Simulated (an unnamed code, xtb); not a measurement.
One start, two levels: CH3Cl2Si (intended: SMILES C[Si](Cl)Cl), flat 2D drawing taken as the geometry.

```xyz
7

C      0.0518    -0.7242     0.6649
Si    -0.0535     0.7435    -0.6824
Cl     1.5345     1.1797    -1.8085
Cl    -1.7469     1.7750    -0.9034
H      0.1092    -1.5252     1.4000
H     -0.9774    -0.5375     0.9487
H      1.0821    -0.9112     0.3807
```
Charge 0, spin multiplicity 2.

With GFN2-xTB in xtb the first stationary point (first-order saddle, 109i cm⁻¹; Cs) lies 469.0 kJ/mol below the start; after following the imaginary mode down by a further 2.92 kJ/mol, the intended bonds are there; point group Cs.

Q: What does B3LYP (VWN5)/def2-TZVP, unrestricted as run in the unnamed code give from the same start?

A: The same connectivity: the first stationary point (minimum) lies 461.8 kJ/mol below the start; the intended bonds are there; point group Cs.
Bond lengths (Å): C1–Si2 1.876, C1–H5 1.093, C1–H6 1.091, C1–H7 1.091, Si2–Cl3 2.076, Si2–Cl4 2.076; angles (°): Si2–C1–H5 109.6, Si2–C1–H6 110.0, Si2–C1–H7 110.0, H5–C1–H6 109.0, H5–C1–H7 109.0, H6–C1–H7 109.1, C1–Si2–Cl3 109.2, C1–Si2–Cl4 109.2, Cl3–Si2–Cl4 109.0. GFN2-xTB: This xTB method has no spin polarisation; the multiplicity only sets the occupations.
GFN2-xTB: At the first point: The run left the plane of its flat start without a push: numerical noise or an electronic solution of lower symmetry broke it.
B3LYP (VWN5): <S²> = 0.75.
B3LYP (VWN5): The run left the plane of its flat start without a push: numerical noise or an electronic solution of lower symmetry broke it. Bonds are judged by distance (1.2 times the sum of covalent radii, 1.32 for bridging hydrogen, 1.5 where pieces are held stiffly; atoms across a flat four-ring of two O, N, S or halogen bridges, and doubly bridged s-block atoms, are not joined).
